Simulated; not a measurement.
Cartesian coordinates in Å:
```
C 0.849 -0.454 1.274
C 0.671 -0.172 -0.008
Cl 1.993 -0.308 -1.127
Ge -1.015 0.409 -0.796
H 0.018 -0.366 1.966
H 1.806 -0.775 1.670
H -0.824 1.795 -1.425
H -1.435 -0.594 -1.879
H -2.064 0.464 0.325
```

Total charge 0; spin multiplicity 1.

(1) List the ωB97M-V/def2-TZVPP orbital energies in eV. (Best estimate.)

## Answers

(1) The calculation gave: Occupied: -10866.67, -2772.17, -1362.53, -1210.25, -1210.25, -1210.24, -283.21, -281.87, -262.53, -200.06, -199.86, -199.85, -174.31, -123.56, -123.54, -123.53, -36.37, -36.36, -36.34, -36.28, -36.28, -27.14, -23.76, -19.45, -17.50, -15.58, -14.68, -13.26, -12.37, -11.95, -11.87, -10.69, -9.79. Lowest empty: 1.54, 2.46, 2.70, 3.05, 3.61, 3.72, 4.10, 4.98.

Wall-clock time of a run on this molecule: wB97M-V/def2-TZVPP single point, 7.5 s. It ran on 4 threads of Intel Xeon at 2.6 GHz. Shared host; development build.
